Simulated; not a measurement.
Job for Ga(Me)3(NH3) (C3H12GaN), SMILES N.[CH3][Ga]([CH3])[CH3] (of its parts, which are bonded in the computed structure), neutral, multiplicity 1, PBE-D3(BJ)/def2-SVP.

Input:
```yaml
crystal:
  periodic: [false, false, false]
  atoms:
    - {symbol: Ga, position_ang: [0.00000000, -0.00000000, 0.21792143]}
    - {symbol: C, position_ang: [-1.71921089, 0.99258687, 0.50292768]}
    - {symbol: H, position_ang: [-1.69208890, 2.00823508, 0.07165327]}
    - {symbol: H, position_ang: [-1.92125499, 1.10923708, 1.58144303]}
    - {symbol: H, position_ang: [-2.58522704, 0.46127443, 0.07165326]}
    - {symbol: C, position_ang: [1.71921090, 0.99258687, 0.50292764]}
    - {symbol: H, position_ang: [1.69208890, 2.00823508, 0.07165324]}
    - {symbol: H, position_ang: [2.58522704, 0.46127443, 0.07165320]}
    - {symbol: H, position_ang: [1.92125502, 1.10923707, 1.58144299]}
    - {symbol: C, position_ang: [0.00000001, -1.98517376, 0.50292762]}
    - {symbol: H, position_ang: [0.00000002, -2.21847421, 1.58144296]}
    - {symbol: H, position_ang: [0.89313815, -2.46950951, 0.07165318]}
    - {symbol: H, position_ang: [-0.89313814, -2.46950951, 0.07165320]}
    - {symbol: N, position_ang: [-0.00000002, 0.00000003, -1.98742349]}
    - {symbol: H, position_ang: [0.82483939, -0.47622122, -2.35684857]}
    - {symbol: H, position_ang: [-0.00000003, 0.95244255, -2.35684854]}
    - {symbol: H, position_ang: [-0.82483943, -0.47622122, -2.35684855]}
basis:
  gaussian:
    orbitals: def2-SVP
hamiltonian:
  xc: pbe
  dispersion: d3bj
relax: {f_tol: 0.002, max_steps: 200}
```

Output:

```
WARN dft: RAYON_NUM_THREADS=2 ignored (pool sized by the plan → 2); use --threads N
Functional definition: PBE
integrals: 0.11 GiB planned
1697 factors; their error is unknown
mean field: 0.57 GiB planned
mean field evaluation 1: about -57124.4723 eV, gradient 1.1e2 eV
mean field evaluation 2: about -57086.8458 eV, gradient 1.6e2 eV
mean field evaluation 4: about -57150.5037 eV, gradient 1.1e1 eV
mean field evaluation 8: about -57150.7683 eV, gradient 1.4e-1 eV
mean field evaluation 16: about -57150.7031 eV, gradient 7.1e-5 eV
mean field -57150.70314056 eV, -2100.2496022778 hartree, gradient 1.5e-5 eV, S^2 0.000000; 0 other end points of the search recorded, 0 dependent functions left out
the calculation of the forces begins
reference -57150.70318143 eV, -2100.2496037797 hartree; 34, 34 occupied and 114, 114 virtual orbitals, 1697 factors
relax step   1: F+E_penalty+E_count = -57151.03078660 eV  Δ(F+E_penalty+E_count) = +0.000e0 eV  max|allowed force component| = 3.255e-1 eV/Å  Δτ_max = 0.0000 Å  (29 SCF iters, accepted)
these checks for a lower state are left out or cut short: starts, cluster_reference, orbital_swaps, neighbouring_geometries, increment
integrals: 0.11 GiB planned
1697 factors; their error is unknown
mean field: 0.57 GiB planned
mean field -57150.71276289 eV, -2100.2499558917 hartree, gradient 2.5e-5 eV, S^2 0.000000; 0 other end points of the search recorded, 0 dependent functions left out
the calculation of the forces begins
reference -57150.71280379 eV, -2100.2499573950 hartree; 34, 34 occupied and 114, 114 virtual orbitals, 1697 factors
relax step   2: F+E_penalty+E_count = -57151.04008725 eV  Δ(F+E_penalty+E_count) = -9.301e-3 eV  max|allowed force component| = 1.177e-1 eV/Å  Δτ_max = 0.0063 Å  (30 SCF iters, accepted)
these checks for a lower state are left out or cut short: starts, cluster_reference, orbital_swaps, neighbouring_geometries, increment
integrals: 0.11 GiB planned
1697 factors; their error is unknown
mean field: 0.57 GiB planned
mean field evaluation 32: about -57150.7141 eV, gradient 2.5e-5 eV
mean field -57150.71405855 eV, -2100.2500035063 hartree, gradient 2.5e-5 eV, S^2 0.000000; 0 other end points of the search recorded, 0 dependent functions left out
the calculation of the forces begins
reference -57150.71409948 eV, -2100.2500050104 hartree; 34, 34 occupied and 114, 114 virtual orbitals, 1697 factors
relax step   3: F+E_penalty+E_count = -57151.04098365 eV  Δ(F+E_penalty+E_count) = -8.964e-4 eV  max|allowed force component| = 3.200e-2 eV/Å  Δτ_max = 0.0053 Å  (23 SCF iters, accepted)
these checks for a lower state are left out or cut short: starts, cluster_reference, orbital_swaps, neighbouring_geometries, increment
integrals: 0.11 GiB planned
1697 factors; their error is unknown
mean field: 0.57 GiB planned
mean field -57150.71407139 eV, -2100.2500039783 hartree, gradient 2.4e-5 eV, S^2 0.000000; 0 other end points of the search recorded, 0 dependent functions left out
the calculation of the forces begins
reference -57150.71411232 eV, -2100.2500054825 hartree; 34, 34 occupied and 114, 114 virtual orbitals, 1697 factors
relax step   4: F+E_penalty+E_count = -57151.04102138 eV  Δ(F+E_penalty+E_count) = -3.773e-5 eV  max|allowed force component| = 1.173e-2 eV/Å  Δτ_max = 0.0015 Å  (22 SCF iters, accepted)
these checks for a lower state are left out or cut short: starts, cluster_reference, orbital_swaps, neighbouring_geometries, increment
integrals: 0.11 GiB planned
1697 factors; their error is unknown
mean field: 0.57 GiB planned
mean field -57150.71407475 eV, -2100.2500041017 hartree, gradient 7.7e-6 eV, S^2 0.000000; 0 other end points of the search recorded, 0 dependent functions left out
the calculation of the forces begins
reference -57150.71411568 eV, -2100.2500056059 hartree; 34, 34 occupied and 114, 114 virtual orbitals, 1697 factors
relax step   5: F+E_penalty+E_count = -57151.04103135 eV  Δ(F+E_penalty+E_count) = -9.967e-6 eV  max|allowed force component| = 3.453e-3 eV/Å  Δτ_max = 0.0006 Å  (22 SCF iters, accepted)
these checks for a lower state are left out or cut short: starts, cluster_reference, orbital_swaps, neighbouring_geometries, increment
integrals: 0.11 GiB planned
1697 factors; their error is unknown
mean field: 0.57 GiB planned
mean field -57150.71407552 eV, -2100.2500041302 hartree, gradient 5.7e-5 eV, S^2 0.000000; 0 other end points of the search recorded, 0 dependent functions left out
the calculation of the forces begins
reference -57150.71411645 eV, -2100.2500056344 hartree; 34, 34 occupied and 114, 114 virtual orbitals, 1697 factors
relax step   6: F+E_penalty+E_count = -57151.04103241 eV  Δ(F+E_penalty+E_count) = -1.060e-6 eV  max|allowed force component| = 4.865e-4 eV/Å  Δτ_max = 0.0003 Å  (19 SCF iters, accepted)
integrals: 0.11 GiB planned
1697 factors; their error is unknown
mean field: 0.57 GiB planned
mean field evaluation 64: about -57150.7796 eV, gradient 1.5e-2 eV
mean field -57150.71407552 eV, -2100.2500041302 hartree, gradient 5.7e-5 eV, S^2 0.000000; 1 other end points of the search recorded, 0 dependent functions left out
the calculation of the forces begins
reference -57150.71411645 eV, -2100.2500056344 hartree; 34, 34 occupied and 114, 114 virtual orbitals, 1697 factors
Total energy: -57151.04107334 eV, -2100.2620210782 hartree
Atom 0 at    -0.000000    -0.000093     0.215231 Å, force     0.000000    -0.000010    -0.000414 eV/Å
Atom 1 at    -1.719579     0.992751     0.502140 Å, force    -0.000424     0.000239     0.000124 eV/Å
Atom 2 at    -1.695316     2.016532     0.071986 Å, force     0.000006    -0.000085     0.000032 eV/Å
Atom 3 at    -1.918597     1.108227     1.588634 Å, force     0.000143    -0.000074    -0.000060 eV/Å
Atom 4 at    -2.594215     0.459427     0.072812 Å, force     0.000079     0.000037     0.000037 eV/Å
Atom 5 at     1.719579     0.992751     0.502140 Å, force     0.000424     0.000239     0.000124 eV/Å
Atom 6 at     1.695316     2.016532     0.071986 Å, force    -0.000006    -0.000085     0.000032 eV/Å
Atom 7 at     2.594215     0.459427     0.072812 Å, force    -0.000079     0.000037     0.000037 eV/Å
Atom 8 at     1.918597     1.108227     1.588634 Å, force    -0.000143    -0.000074    -0.000060 eV/Å
Atom 9 at     0.000000    -1.985701     0.502164 Å, force    -0.000000    -0.000487     0.000114 eV/Å
Atom 10 at     0.000000    -2.215803     1.588657 Å, force    -0.000000     0.000159    -0.000059 eV/Å
Atom 11 at     0.898966    -2.476536     0.072411 Å, force    -0.000071     0.000050     0.000035 eV/Å
Atom 12 at    -0.898966    -2.476536     0.072411 Å, force     0.000071     0.000050     0.000035 eV/Å
Atom 13 at    -0.000000     0.000109    -1.987603 Å, force    -0.000000     0.000004     0.000151 eV/Å
Atom 14 at     0.829136    -0.478470    -2.363960 Å, force     0.000048    -0.000028    -0.000042 eV/Å
Atom 15 at    -0.000000     0.957627    -2.363512 Å, force     0.000000     0.000056    -0.000044 eV/Å
Atom 16 at    -0.829136    -0.478470    -2.363960 Å, force    -0.000048    -0.000028    -0.000042 eV/Å
Dipole moment:    -0.000000     0.000094    -0.958539 e Å
```

Self-consistency was reached.
